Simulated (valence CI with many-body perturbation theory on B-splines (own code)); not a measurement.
Values are calculated unless marked as measured or tabulated.
## Run record, Sg33+

Method: configuration interaction combined with many-body perturbation theory (CI+MBPT): five valence electrons over a frozen Dirac-Fock core [Xe] 4f14, a basis of 6 s, 6 p, 5 d, 5 f, 1 g functions for each j, with the one-electron correlation potential Σ1 (screened to all orders), the two-electron term Σ2, the three-electron term Σ3, Breit, model QED; selected single and double excitations, second order for the rest, scaled by the run's own slope (own B-spline code, finite nucleus).

Command, and the settings that its task file holds:

```sh
python run_cv.py task.json out
```

```
atom Sg  Z=106  mass_number=269  rms_radius_fm=5.9666
core [Xe] 4f14
valence 5d5
avg = 1
basis = S
breit = 1
cap = 20000
capref = 1200
cscale = 1
de = 0.0
dress = 0
eps = 2e-08
extrap = 1
h = 0.27
hh = 1
l2 = 3
lcore = 6
maxit = 60
n2 = 5
natural = 1
nlev = 30
nno = [3, 3, 3, 3, 1]
nroot = 26
nsp = [3, 3, 2, 2, 0]
pt2 = 1
qed = 1
rpa = 1
s1 = 1
s2 = 1
s3 = 1
screen = 1
tol = 2e-05
whole = 1
```

It took 2.7 min on 1 thread of Arm Neoverse N1 (shared host).

Log. The first blocks belong to the next ion, which gives the ionisation energy. Fields: 2J, parity (1 odd), roots, reference size, generating configurations, candidates as configurations/state functions, variational space P, stored matrix elements, Davidson steps; e2 is the range of second-order energies in hartree. The first line gives the box (bohr), its intervals, the orbitals and the steps of their self-consistent field. Window is the range of levels sought, series limit the energy at which the first omitted orbital would enter, core excitation an estimate of the first excitation out of the core, left out the lowest levels not solved, and shifts from estimates the range by which levels moved from their first estimate, all in cm⁻¹.

```
rmax 5.5 intervals 59 orbitals 40 references ['5d5', '5d4 5f', '5d4 6s', '5d4 6p', '5d3 5f2'] scf 5 t 2.5
2J=0 par=0 roots 2 ref 7 generators 4 cand 1152/2061 P 712/1227 nnz 0 it 0
2J=0 par=0 roots 2 ref 7 generators 11 cand 4200/9927 P 1070/2035 nnz 0 it 5
   second order: generators 17 cand 6463/15399 e2 -0.00002 -0.00001
reference levels 626, estimated 37, window 675777 1/cm; series limit 3025533, core excitation 1150662
2J=5 par=0 roots 10 ref 24 generators 14 cand 5698/162517 P 345/3975 nnz 3.5e+06 it 5
2J=5 par=0 roots 10 ref 24 generators 21 cand 7996/232858 P 1519/19933 nnz 6.1e+07 it 8
   second order: generators 38 cand 11439/389361 e2 -0.00015 -0.00006
2J=7 par=0 roots 7 ref 20 generators 9 cand 5699/176712 P 281/3986 nnz 4e+06 it 4
2J=7 par=0 roots 7 ref 20 generators 15 cand 7627/240349 P 1419/19994 nnz 6.5e+07 it 8
   second order: generators 28 cand 9667/346077 e2 -0.00011 -0.00007
2J=3 par=0 roots 7 ref 19 generators 10 cand 5685/124655 P 389/3992 nnz 3.5e+06 it 5
2J=3 par=0 roots 7 ref 19 generators 16 cand 8330/184030 P 1595/18180 nnz 4.6e+07 it 7
   second order: generators 32 cand 10752/276023 e2 -0.00011 -0.00006
2J=11 par=0 roots 3 ref 7 generators 7 cand 5461/145017 P 395/3991 nnz 3.8e+06 it 4
2J=11 par=0 roots 3 ref 7 generators 12 cand 6353/177177 P 1219/13073 nnz 3.1e+07 it 5
   second order: generators 21 cand 8771/307080 e2 -0.00008 -0.00007
2J=9 par=0 roots 5 ref 14 generators 9 cand 5619/169001 P 331/3989 nnz 3.9e+06 it 4
2J=9 par=0 roots 5 ref 14 generators 14 cand 7519/233685 P 1332/17472 nnz 5.2e+07 it 9
   second order: generators 26 cand 8770/336094 e2 -0.00011 -0.00007
2J=1 par=0 roots 4 ref 13 generators 9 cand 5456/66810 P 604/3996 nnz 3.3e+06 it 4
2J=1 par=0 roots 4 ref 13 generators 15 cand 7239/87587 P 1559/10904 nnz 1.6e+07 it 5
   second order: generators 26 cand 9478/123418 e2 -0.00008 -0.00005
2J=13 par=0 roots 1 ref 3 generators 2 cand 3010/78514 P 407/3990 nnz 4.4e+06 it 4
2J=13 par=0 roots 1 ref 3 generators 6 cand 5776/138646 P 857/7599 nnz 1.3e+07 it 5
   second order: generators 11 cand 7105/209941 e2 -0.00008 -0.00008
left out: unestimated 1420552, estimated none, shifts from estimates -253 to 0
operators 9.0
```

The Davidson iterations converged.

No measured spectrum was set against this ion. As an estimate, large intervals hold to a few tenths of a per cent, small ones and those within an open d or f shell to about a per cent. Only levels of the ground parity were solved; by the run's estimate the other parity begins above the list, which can be wrong where configurations are misplaced.

| Quantity | Value |
| --- | --- |
| Valence energy | -216.5251 hartree |
| Ionisation energy | 1074.8 eV (NIST: 1073 ± 5 eV (theoretical)) |
| Reference configurations for the orbitals | 5d5, 5d4 5f, 5d4 6s, 5d4 6p, 5d3 5f2 |
| Radial orbitals | 40 |
| Box radius | 5.543 bohr |
| Largest variational space | 19994 |
| Lowest levels | (5d3/2^4 5d5/2) J=5/2 0.000, (5d3/2^3 5d5/2^2) J=5/2 [a] 23.526, (5d3/2^3 5d5/2^2) J=7/2 [a] 26.913, (5d3/2^3 5d5/2^2) J=3/2 [a] 27.365, (5d3/2^3 5d5/2^2) J=11/2 27.787, (5d3/2^3 5d5/2^2) J=9/2 29.033, (5d3/2^3 5d5/2^2) J=5/2 [b] 30.010, (5d3/2^3 5d5/2^2) J=1/2 31.088, (5d3/2^3 5d5/2^2) J=7/2 [b] 31.221, (5d3/2^3 5d5/2^2) J=3/2 [b] 36.307, (5d3/2^2 5d5/2^3) J=5/2 [a] 50.142, (5d3/2^2 5d5/2^3) J=7/2 [a] 52.771, (5d3/2^2 5d5/2^3) J=11/2 53.352, (5d3/2^2 5d5/2^3) J=9/2 [a] 53.703 eV |

Levels are named by their leading jj configuration (3d3/2^4 stands for four electrons in 3d with j = 3/2), which in mixed levels can hold well under half, so a name can repeat and another be missing. Letters in brackets count levels of one name in rising energy.
